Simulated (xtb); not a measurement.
Someone meant to run GFN2-xTB run with xtb 6.7.1 on neopentane (C5H12), singlet, geometry from GFN2-xTB, atoms displaced at random by about 0.06 Å a coordinate.

xtb was given this input:
```
$ xtb mol.xyz --gfn 2 --chrg 0 --uhf 0 --opt --cycles 2 --json

# file mol.xyz
17

C     -0.34205951    -0.44351371     1.42172183
C      0.04714394    -0.04439932     0.03682434
C      0.16405396     1.65097329    -0.00624703
C     -1.18223867    -0.53003476    -0.82546411
C      1.43728992    -0.67038753    -0.52580672
H     -1.27203750    -0.07225144     1.71914344
H     -0.41679971    -1.48569827     1.41750023
H      0.44377116    -0.07218049     2.17533227
H      0.39142605     1.78180272    -0.92621468
H     -0.83308950     1.99155840     0.28551568
H      0.80705405     1.85509465     0.66493943
H     -2.11696264    -0.06861037    -0.61414153
H     -1.26977780    -1.48166237    -0.93623855
H     -0.80444751    -0.18851237    -1.94352227
H      1.14849114    -1.64816850    -0.48990734
H      2.10058635    -0.31259057     0.19501084
H      1.59022180    -0.39961850    -1.41129755
```

Output, abridged:

```
                             6 H    0.986
     2   6 C    3.993 --     1 C    1.001     3 C    1.000     4 C    0.998
                             5 C    0.996
     3   6 C    3.997 --     2 C    1.000     9 H    0.986    11 H    0.986
                            10 H    0.986
     4   6 C    3.996 --     2 C    0.998    14 H    0.987    12 H    0.986
                            13 H    0.986
     5   6 C    3.996 --     2 C    0.996    16 H    0.987    17 H    0.987
                            15 H    0.986
     6   1 H    0.999 --     1 C    0.986
     7   1 H    0.999 --     1 C    0.986
     8   1 H    0.999 --     1 C    0.986
     9   1 H    0.999 --     3 C    0.986
    10   1 H    0.999 --     3 C    0.986
    11   1 H    0.999 --     3 C    0.986
    12   1 H    0.999 --     4 C    0.986
    13   1 H    0.999 --     4 C    0.986
    14   1 H    0.999 --     4 C    0.987
    15   1 H    0.999 --     5 C    0.986
    16   1 H    0.999 --     5 C    0.987
    17   1 H    0.999 --     5 C    0.987
 ---------------------------------------------------------------------------

Topologies differ in total number of bonds
Writing topology from bond orders to xtbtopo.mol

molecular dipole:
                 x           y           z       tot (Debye)
 q only:        0.003       0.009      -0.002
   full:       -0.010      -0.001      -0.005       0.029
molecular quadrupole (traceless):
                xx          xy          yy          xz          yz          zz
 q only:       -0.055       0.044      -0.016      -0.004       0.000       0.070
  q+dip:       -0.072       0.070      -0.102      -0.001       0.207       0.174
   full:       -0.062       0.046      -0.063      -0.008       0.134       0.125

optimized geometry written to: xtbopt.xyz

           -------------------------------------------------
          | TOTAL ENERGY              -16.834623485673 Eh   |
          | GRADIENT NORM               0.023004776375 Eh/α |
          | HOMO-LUMO GAP              13.866469335157 eV   |
           -------------------------------------------------

normal termination of xtb
```

Q: Why isn't this the intended calculation, and what should change?

A: --cycles 2 stops the optimiser early. The run doesn't converge: `*** FAILED TO CONVERGE GEOMETRY OPTIMIZATION IN 2 ITERATIONS ***`. Mend: leave the default.
```diff
-$ xtb mol.xyz --gfn 2 --chrg 0 --uhf 0 --opt --cycles 2 --json
+$ xtb mol.xyz --gfn 2 --chrg 0 --uhf 0 --opt --json
```
The mended run converges to -16.83561 Eh.
